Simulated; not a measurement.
All-electron atom: Mc I in [Rn] 5f14 6d10 7s2 7p2.75 7d0.25 (fractional occupations, a model configuration). Method: scalar-relativistic Kohn-Sham, LDA (Slater exchange, Perdew-Wang correlation), spin-polarised, spherical densities, finite nucleus; open shells are filled with parallel spins first (spin-orbit coupling, left out, can overturn this in heavy ions); Fermi nuclear charge, rms radius 6.1 fm (estimated from 0.836 A^(1/3) + 0.57 fm); computed with a radial shooting solver on a logarithmic mesh with Libxc functionals.

Normalised radial functions P(r) = r R(r), r in bohr:

r	6d down	7s up
0.0004367	0.0000	0.0457
0.0005292	0.0000	0.0504
0.0006361	0.0000	0.0551
0.0007707	0.0000	0.0601
0.0009338	0.0000	0.0651
0.001122	0.0001	0.0699
0.00136	0.0001	0.0745
0.001648	0.0001	0.0786
0.001981	0.0002	0.0816
0.0024	0.0004	0.0834
0.002908	0.0006	0.0833
0.003496	0.0009	0.0807
0.004236	0.0015	0.0748
0.005091	0.0024	0.0653
0.006169	0.0039	0.0508
0.007475	0.0062	0.0309
0.008985	0.0097	0.0071
0.01089	0.0153	-0.0221
0.01319	0.0238	-0.0536
0.01586	0.0358	-0.0825
0.01921	0.0538	-0.1060
0.02328	0.0788	-0.1159
0.02798	0.1101	-0.1059
0.0339	0.1500	-0.0703
0.04108	0.1938	-0.0099
0.04938	0.2321	0.0617
0.05983	0.2554	0.1295
0.0725	0.2439	0.1603
0.08714	0.1840	0.1302
0.1056	0.0637	0.0314
0.1279	-0.1000	-0.1036
0.1538	-0.2537	-0.2017
0.1863	-0.3413	-0.1972
0.224	-0.2944	-0.0651
0.2714	-0.0920	0.1441
0.3288	0.2008	0.2876
0.3953	0.4357	0.2444
0.4789	0.4895	0.0038
0.5803	0.2844	-0.2916
0.6975	-0.0952	-0.4344
0.8452	-0.5309	-0.3183
1.024	-0.8489	0.0273
1.231	-0.9625	0.4208
1.492	-0.8901	0.7259
1.807	-0.6960	0.8318
2.172	-0.4775	0.7568
2.632	-0.2791	0.5689
3.189	-0.1401	0.3576
3.834	-0.0619	0.1924
4.645	-0.0219	0.0822
5.628	-0.0062	0.0277
6.765	-0.0014	0.0075
8.197	-0.0002	0.0014
9.853	0.0000	0.0002
11.94	0.0000	0.0000
14.47	0.0000	0.0000
17.39	0.0000	0.0000
21.07	0.0000	0.0000
25.53	0.0000	0.0000
30.69	0.0000	0.0000
37.18	0.0000	0.0000
45.05	0.0000	0.0000
54.15	0.0000	0.0000
65.61	0.0000	0.0000

6d down: eigenvalue -22.902 eV, 3 radial nodes at r = 0.114, 0.289, 0.669 bohr, <r> = 1.46 bohr, 90 % of the charge inside 2.16 bohr. 7s up: eigenvalue -20.259 eV, 6 radial nodes at r = 0.00943, 0.0422, 0.111, 0.238, 0.480, 1.01 bohr, <r> = 2.06 bohr, 90 % of the charge inside 2.97 bohr.

Cost: the run behind this took 0.75 s of wall time on one thread (processor not recorded).
